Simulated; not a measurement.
Values are calculated unless marked as measured or tabulated.
The argon ion Ar4+, configuration [Ne] 3s2 3p1 4f1 (not the ground configuration). Code: a radial shooting solver on a logarithmic mesh with Libxc functionals. Model: scalar-relativistic Kohn-Sham, RPBE, spin-polarised, spherical densities, finite nucleus; open shells are filled with parallel spins first; Fermi nuclear charge, rms radius 3.4274 fm.

Radial electron density D(r) = 4 pi r^2 rho(r):

| r (bohr) | D(r) (e/bohr) | spin D(r) |
|---|---|---|
| 0.007019 | 1.933 | -0.000154 |
| 0.007978 | 2.407 | -0.000187 |
| 0.009067 | 2.983 | -0.000223 |
| 0.01039 | 3.725 | -0.000265 |
| 0.01181 | 4.562 | -0.000303 |
| 0.01353 | 5.616 | -0.000334 |
| 0.01537 | 6.773 | -0.000344 |
| 0.01747 | 8.096 | -0.000316 |
| 0.02002 | 9.676 | -0.000209 |
| 0.02275 | 11.31 | 0.0000117 |
| 0.02586 | 13.04 | 0.000424 |
| 0.02963 | 14.93 | 0.00119 |
| 0.03367 | 16.67 | 0.00239 |
| 0.03858 | 18.35 | 0.00444 |
| 0.04384 | 19.65 | 0.00741 |
| 0.04983 | 20.55 | 0.0118 |
| 0.05709 | 20.96 | 0.0187 |
| 0.06489 | 20.75 | 0.0280 |
| 0.07434 | 19.92 | 0.0416 |
| 0.08449 | 18.67 | 0.0588 |
| 0.09603 | 17.18 | 0.0807 |
| 0.11 | 15.65 | 0.109 |
| 0.125 | 14.61 | 0.141 |
| 0.1421 | 14.24 | 0.175 |
| 0.1628 | 14.75 | 0.210 |
| 0.1851 | 16.03 | 0.237 |
| 0.212 | 17.90 | 0.252 |
| 0.241 | 19.62 | 0.246 |
| 0.2739 | 20.74 | 0.217 |
| 0.3138 | 20.72 | 0.162 |
| 0.3566 | 19.33 | 0.0955 |
| 0.4053 | 16.73 | 0.0321 |
| 0.4643 | 13.13 | -0.00522 |
| 0.5278 | 9.637 | 0.0143 |
| 0.6046 | 6.524 | 0.112 |
| 0.6872 | 4.559 | 0.278 |
| 0.781 | 3.568 | 0.496 |
| 0.8948 | 3.276 | 0.738 |
| 1.017 | 3.274 | 0.914 |
| 1.165 | 3.138 | 0.989 |
| 1.324 | 2.716 | 0.937 |
| 1.505 | 2.079 | 0.796 |
| 1.724 | 1.381 | 0.615 |
| 1.96 | 0.8765 | 0.478 |
| 2.228 | 0.5755 | 0.402 |
| 2.552 | 0.4341 | 0.377 |
| 2.9 | 0.3881 | 0.372 |
| 3.323 | 0.3480 | 0.345 |
| 3.777 | 0.2813 | 0.281 |
| 4.293 | 0.1948 | 0.195 |
| 4.918 | 0.1102 | 0.110 |
| 5.589 | 0.05412 | 0.0541 |
| 6.353 | 0.02134 | 0.0213 |
| 7.278 | 0.005847 | 0.00585 |
| 8.272 | 0.001255 | 0.00126 |
| 9.477 | 0.0001682 | 0.000168 |

D(r) has 3 maxima, at r = 0.0580, 0.292, 1.00 bohr, and minima at 0.141, 0.931 bohr, inside which lie 2.16, 10.60 electrons.

Time and hardware: the calculation behind this took 0.19 s on one thread (processor not recorded).
